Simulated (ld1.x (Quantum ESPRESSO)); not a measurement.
## What one change does to a pseudopotential (Bk (Z = 97), ultrasoft)

- Element: berkelium
- Generator: ld1.x (Quantum ESPRESSO) 7.5
- Type: ultrasoft
- Functional: LDA (PZ)
- Relativity: scalar-relativistic
- Frozen core: [Xe] 4f14 5d10
- Valence charge: 19
- Reference configuration: 5f9 6s2 6p6 6d0 7s2 7p0
- Partial waves: 6s (bound): rcut 2.00, rcutus 2.20 bohr; 7s (bound): rcut 2.00, rcutus 2.20 bohr; 6p (bound): rcut 2.20, rcutus 2.60 bohr; 7p (bound, empty): rcut 2.20, rcutus 2.60 bohr; 6d (bound, empty): rcut 3.70, rcutus 4.70 bohr; 6d channel at 4.45 Ry: rcut 3.70, rcutus 4.70 bohr; 5f (bound): rcut 0.90, rcutus 1.10 bohr; 5f channel at 0.9 Ry: rcut 0.90, rcutus 1.10 bohr
- Local potential: all-electron potential smoothed inside 2.90 bohr (lloc = -1)
- Core correction: Bessel-smoothed model core inside 0.65 bohr
- Augmentation charge: PSQ, inside the norm-conserving radii

All-electron outer shells of the reference configuration (LDA (PZ), scalar-relativistic, ld1.x):

| shell | level (eV) | outermost node (bohr) | outermost maximum (bohr) |
| --- | --- | --- | --- |
| 5p | -252.33 | 0.37 | 0.64 |
| 5d | -121.41 | 0.39 | 0.71 |
| 6s | -54.72 | 0.70 | 1.21 |
| 6p | -23.93 | 0.80 | 1.47 |
| 7s | -4.14 | 1.59 | 3.28 |
| 5f | -3.73 | 0.39 | 0.89 |
| 6d | -1.08 | 0.96 | 2.43 |
| 7p | -0.95 | 2.08 | 5.08 |

Change: core correction none.

Cutoffs: the cutoffs (Ry, on a coarse ladder) from which the occupation-weighted sum of valence levels, in a spherical-Bessel basis at the reference potential, stays within 10 and 1 mRy of its value at 400 Ry; they do not see the model core or the augmentation charge, which bear on the density cutoff. Errors are all-electron minus pseudo energies relative to the spin-unpolarised reference configuration.

**Question.** What does the change do?

**Answer.** The potential gets neither clearly harder nor softer (160 Ry and 260 Ry → 160 Ry and 260 Ry); of the 9 tests that both files solve, the error grows in 2 and shrinks in 2 by more than 15 % and 0.3 meV (median size 20.4 → 53.4 meV); neither file shows a bound ghost.

| quantity | base | changed |
| --- | --- | --- |
| cutoff, loose | 160 Ry | 160 Ry |
| cutoff, tight | 260 Ry | 260 Ry |
| bound ghosts | none | none |
| error for 5f9 6s2 6p6 6d0 7s1 7p0, meV [ΔE 6.79 eV] | -7.2 | -6.3 |
| error for 5f9 6s2 6p6 6d0 7s0 7p0, meV [ΔE 19.23 eV] | -34 | -27 |
| error for 5f8 6s2 6p6 6d0 7s0 7p0, meV [ΔE 44.08 eV] | -204 | -174 |
| error for 5f9 6s2 6p6 6d0 7s0 7p1, meV [ΔE 11.15 eV] | -69 | -53 |
| error for 5f9 6s2 6p6 6d0.5 7s1.5 7p0, meV [ΔE 1.53 eV] | -5.5 | -5.0 |
| error for 5f9 6s2 6p6 6d0 7s1.5 7p0, meV [ΔE 2.72 eV] | -2.5 | -2.4 |
| error for 5f9 6s1 6p6 6d0 7s2 7p0, meV [ΔE 60.21 eV] | -88 | -78 |
| error for 5f9 6s2 6p6 6d0 7s2 7p0 (spin-polarised), meV [ΔE -3.06 eV] | +17 | +2699 |
| error for 5f9 6s2 6p6 6d0 7s1 7p0 (spin-polarised), meV [ΔE 3.40 eV] | -20 | +2796 |
| s: phases at 5.11 bohr within 0.05 rad from the reference energy up to (Ry; the scan ends near 5) | 3.0 | 3.0 |
| p: phases at 5.11 bohr within 0.05 rad from the reference energy up to (Ry; the scan ends near 5) | 1.3 | 1.3 |
| d: phases at 5.11 bohr within 0.05 rad from the reference energy up to (Ry; the scan ends near 5) | 0.3 | 0.3 |
| f: phases at 5.11 bohr within 0.05 rad from the reference energy up to (Ry; the scan ends near 5) | n/a | n/a |
| lowest overlap eigenvalue by channel | s 0.12, p 0.12, d 0.05, f 1.00 | s 0.12, p 0.12, d 0.05, f 1.00 |

Of two timed runs behind this, the shorter needed 3.2 s of wall time and the longer 4.8 s, on one thread (processor not recorded).
